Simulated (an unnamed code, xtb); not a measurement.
# C3H8GaNO: which of two structures lies lower

Structure I is a singlet given by its coordinates and structure II is `C=[C](C=O)[GaH2-][NH3+]`, a singlet. Both are isolated molecules in the gas phase, relaxed with PBE0-D3(BJ)/def2-SVP; the shapes shown needn't be the lowest conformers.

I (Å):

| atom | x (Å) | y (Å) | z (Å) |
| --- | --- | --- | --- |
| C | -0.3517 | 2.1597 | 2.4377 |
| C | -0.7750 | 1.5874 | 1.1777 |
| C | 1.2328 | -0.9187 | -1.4241 |
| Ga | -1.2861 | 0.2622 | -1.8247 |
| N | -1.1070 | 1.1330 | 0.1723 |
| O | 0.5050 | 0.0708 | -2.0594 |
| H | 0.7133 | 1.9418 | 2.6021 |
| H | -0.4969 | 3.2493 | 2.4197 |
| H | -0.9393 | 1.7302 | 3.2614 |
| H | -2.0583 | -1.0573 | -1.4444 |
| H | -1.8703 | 1.4936 | -2.5950 |
| H | 1.5040 | -0.6521 | -0.3775 |
| H | 0.7087 | -1.8971 | -1.3699 |
| H | 2.1867 | -1.0969 | -1.9566 |

Close contacts (Å): C1–C2 1.45, C2–N5 1.15, C3–O6 1.38, Ga4–N5 2.19, Ga4–O6 1.82, C1–H7 1.10, C1–H8 1.10, C1–H9 1.10, C3–H12 1.11, C3–H13 1.11, C3–H14 1.11, Ga4–H10 1.58, Ga4–H11 1.57.

II (Å):

```xyz
14

C     0.4180    1.1931   -1.2743
C     0.5284   -0.0732   -0.8415
C     0.3995   -1.1349   -1.8578
Ga    0.8481   -0.7919    0.9993
N     0.9370    1.0933    2.0413
O     0.4822   -2.3139   -1.6008
H     0.2397    1.4283   -2.3341
H     0.4967    2.0650   -0.6141
H     0.2158   -0.7953   -2.9135
H     2.3079   -1.2947    1.3216
H    -0.3986   -1.4014    1.7490
H     1.6990    1.6795    1.7007
H     0.0687    1.6196    1.9453
H     1.0922    0.9341    3.0364
```

**Question.** Estimate E(II) − E(I) at the level CCSD(T)/def2-SVP + ΔMP2/def2-TZVPP.

**Answer.** Calculated at CCSD(T)/def2-SVP + ΔMP2/def2-TZVPP: E(II) − E(I) = +40.7 kJ/mol, so structure I lies lower.

The same difference at several levels:

```
                             level              geometry  E(II) − E(I) (kJ/mol)  departure from the last row (kJ/mol)  job, with rough time for the two
              PBE0-D3(BJ)/def2-SVP  PBE0-D3(BJ)/def2-SVP                   +22.0                                 −18.6             optimisation, 2.1 min
                       HF/def2-SVP  PBE0-D3(BJ)/def2-SVP                   +63.8                                 +23.1           part of the CCSD(T) run
                      MP2/def2-SVP  PBE0-D3(BJ)/def2-SVP                   +53.3                                 +12.6           part of the CCSD(T) run
                  CCSD(T)/def2-SVP  PBE0-D3(BJ)/def2-SVP                   +43.0                                  +2.3                      single point
CCSD(T)/def2-SVP + ΔMP2/def2-TZVPP  PBE0-D3(BJ)/def2-SVP                   +40.7                                                      single point, 91 s
```

None of the levels shown reverses the order. The largest departure from CCSD(T)/def2-SVP + ΔMP2/def2-TZVPP is that of HF/def2-SVP, 23.1 kJ/mol. Levels run at GFN2-xTB geometries aren't shown. The last row adds to CCSD(T) the change of the MP2 difference between the two basis sets, here −2.3 kJ/mol.

With thermal terms from frequencies at re-optimised GFN2-xTB minima (ideal gas, soft modes damped towards free rotors, one conformer each, 298.15 K, 1 atm): on the last row, ΔE + ΔZPE = +41.5, ΔH = +38.9, ΔG = +50.0 kJ/mol.

The correlated steps freeze 14 core orbitals; the filled d shell of Ga is correlated, in a basis made for valence electrons. Run with the unnamed code, xtb 6.7.1; the last row on 4 threads of Arm Neoverse V1 on a shared host.
